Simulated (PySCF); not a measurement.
**How methods differ on the ionisation energy of Am⁷⁴⁺**

Am⁷⁴⁺ [Ar] 3d3 [3d3/2^3, M_J = 3/2] → Am⁷⁵⁺ [Ar] 3d2 [3d3/2^2, M_J = 2], as a difference of total energies. All numbers are calculated (PySCF 2.14, the two-component X2C-1e Hamiltonian, in an even-tempered Gaussian basis (15 s from 28 bohr⁻², ratio 2.8; 13 p from 37 bohr⁻², ratio 2.8; 8 d from 37 bohr⁻², ratio 2.8; 3 f from 120 bohr⁻², ratio 3)). Correlated levels: [Ne] frozen; the 72 highest virtual spinors dropped. "Screened" scales the spin-orbit matrix elements by Boettger's factors to mimic the two-electron term; Breit and QED terms are absent.

```
                    method  ionisation energy (eV)
           GHF (spin-free)                  9446.4
          GMP2 (spin-free)                  9446.2
 GHF (screened spin-orbit)                  9571.2
GMP2 (screened spin-orbit)                  9572.0
```

Breit and QED terms and the two-electron picture change are absent.

The spin-free rows relax to the high-spin LS determinant and lack the spin-orbit shift.

The labels give the starting determinants; with spin-orbit coupling the two ends relaxed to ⟨J²⟩ = 3.75, ⟨L²⟩ = 7.53, ⟨S²⟩ = 2.16 and ⟨J²⟩ = 6.00, ⟨L²⟩ = 10.13, ⟨S²⟩ = 1.64.

For comparison: 9560 ± 90 eV (theoretical estimate listed by NIST; NIST Atomic Spectra Database, ionization energies).
